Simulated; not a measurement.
C₁₀H₁₄Br₂MnO₄⁻, that is trans-MnBr2(acac)2 with one electron more. Charge -1, multiplicity 5. Geometry PBE-D4/def2-SVP, that of the neutral quartet; atoms count from 1.

```tsv
atom	x (Å)	y (Å)	z (Å)
Mn1	0.001	0.003	0.001
Br2	0.396	-2.290	-0.620
Br3	-0.392	2.300	0.620
O4	-0.830	0.315	-1.692
C5	-0.274	0.702	-2.782
C6	-1.219	0.853	-3.945
C7	1.101	0.975	-2.925
C8	2.025	0.851	-1.868
C9	3.484	1.160	-2.075
O10	1.724	0.480	-0.677
H11	-0.708	1.199	-4.860
H12	-1.713	-0.121	-4.141
H13	-2.020	1.569	-3.671
H14	1.470	1.300	-3.906
H15	3.706	1.469	-3.112
H16	4.086	0.265	-1.817
H17	3.787	1.964	-1.374
O18	0.830	-0.313	1.695
C19	0.274	-0.704	2.783
C20	1.218	-0.857	3.946
C21	-1.101	-0.979	2.925
C22	-2.024	-0.851	1.868
C23	-3.484	-1.157	2.073
O24	-1.721	-0.477	0.678
H25	0.702	-1.183	4.867
H26	2.005	-1.592	3.681
H27	1.730	0.110	4.128
H28	-1.470	-1.307	3.904
H29	-3.706	-1.478	3.106
H30	-3.793	-1.950	1.362
H31	-4.082	-0.255	1.827
```

Single mean-field runs in def2-TZVP are fitted with def2-universal-jkfit.

(1) Estimate the Mulliken populations of the heavy atoms from the PBE0/def2-TZVP orbitals of the program.

(2) Where does the spin sit?

(3) And the Mayer bond orders between heavy atoms (over 0.3)?

Answers

(1) 
```json
{"atom": "Mn1", "charge (e)": "0.53", "spin (α − β)": "3.80", "d electrons": "5.16"}
{"atom": "Br2", "charge (e)": "-0.65", "spin (α − β)": "0.15", "d electrons": "–"}
{"atom": "Br3", "charge (e)": "-0.65", "spin (α − β)": "0.15", "d electrons": "–"}
{"atom": "O4", "charge (e)": "-0.31", "spin (α − β)": "-0.03", "d electrons": "–"}
{"atom": "C5", "charge (e)": "0.48", "spin (α − β)": "0.01", "d electrons": "–"}
{"atom": "C6", "charge (e)": "-0.40", "spin (α − β)": "0.00", "d electrons": "–"}
{"atom": "C7", "charge (e)": "-0.52", "spin (α − β)": "0.01", "d electrons": "–"}
{"atom": "C8", "charge (e)": "0.48", "spin (α − β)": "0.01", "d electrons": "–"}
{"atom": "C9", "charge (e)": "-0.40", "spin (α − β)": "0.00", "d electrons": "–"}
{"atom": "O10", "charge (e)": "-0.31", "spin (α − β)": "-0.03", "d electrons": "–"}
{"atom": "O18", "charge (e)": "-0.31", "spin (α − β)": "-0.03", "d electrons": "–"}
{"atom": "C19", "charge (e)": "0.48", "spin (α − β)": "0.01", "d electrons": "–"}
{"atom": "C20", "charge (e)": "-0.40", "spin (α − β)": "0.00", "d electrons": "–"}
{"atom": "C21", "charge (e)": "-0.52", "spin (α − β)": "0.01", "d electrons": "–"}
{"atom": "C22", "charge (e)": "0.48", "spin (α − β)": "0.01", "d electrons": "–"}
{"atom": "C23", "charge (e)": "-0.40", "spin (α − β)": "0.00", "d electrons": "–"}
{"atom": "O24", "charge (e)": "-0.31", "spin (α − β)": "-0.03", "d electrons": "–"}
```
Mulliken values depend strongly on the basis.

(2) Summed by element: Mn 3.80, Br 0.30, O -0.14, C 0.03, H 0.00, of 4 unpaired in all. Largest on single atoms: Mn1 3.80, Br2 0.15, Br3 0.15.

(3) Mn1–Br2 0.68 (2.41 Å); Mn1–Br3 0.68 (2.41 Å); Mn1–O4 0.60 (1.91 Å); Mn1–O10 0.60 (1.91 Å); Mn1–O18 0.60 (1.91 Å); Mn1–O24 0.60 (1.91 Å); O4–C5 1.44 (1.28 Å); C5–C6 0.96 (1.51 Å); C5–C7 1.37 (1.41 Å); C7–C8 1.37 (1.41 Å); C8–C9 0.96 (1.51 Å); C8–O10 1.44 (1.28 Å); O18–C19 1.44 (1.28 Å); C19–C20 0.96 (1.51 Å); C19–C21 1.37 (1.41 Å); C21–C22 1.37 (1.41 Å); C22–C23 0.96 (1.51 Å); C22–O24 1.44 (1.28 Å).
